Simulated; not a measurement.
Reaction (redistribution): `C[O][Ge][OH]` + `NB(N)O` → `[OH][Ge][OH]` + `COB(N)N`

Isolated molecules relaxed with PBE0-D4/def2-TZVP; ΔE leaves out vibrations. CCSD(T)/CBS adds triple-zeta CCSD(T) − MP2 to the extrapolated MP2 energy (def2 sets, frozen cores). DFT in def2-TZVPP. For Ge outer-core shells are correlated without core-valence functions, which leaves a few kJ/mol of doubt a bond. Scalar relativity is left out up to krypton. Each species was taken in one conformer, which may not be the lowest.

Is it downhill or uphill in electronic energy at CCSD(T)/CBS, and by how much? (Best estimate.)

Computed: Uphill: ΔE = +0.05 eV.

What do these levels give: r2SCAN-D4, PBE0-D4, ωB97X-V, ωB97M-V, r2SCAN, PBE0, MP2/def2-TZVPP, SCS-MP2/def2-TZVPP, CCSD/def2-TZVPP, CCSD(T)/def2-TZVPP, SCS-MP2/def2-QZVPP, HF/CBS(def2)? (Best estimate.)

The calculation gave: r2SCAN-D4 0.06, PBE0-D4 0.04, ωB97X-V 0.03, ωB97M-V 0.02, r2SCAN 0.06, PBE0 0.04, MP2/def2-TZVPP 0.06, SCS-MP2/def2-TZVPP 0.05, CCSD/def2-TZVPP 0.04, CCSD(T)/def2-TZVPP 0.05, SCS-MP2/def2-QZVPP 0.05, HF/CBS(def2) 0.03 eV.

Largest T1 diagnostic among the species: 0.015.

Wall-clock times of runs on species here (5 to 12 atoms): PBE0-D4/def2-TZVPP single point (4 runs), 1.4 to 3.2 s each; PBE0-D4/def2-TZVP vibrational analysis (3 runs), 34 s to 1.8 min each. They ran on 2 to 4 threads of AMD EPYC 7R13 or Arm Neoverse V2 (where recorded). Some hosts were shared with other jobs. The program was a development build.
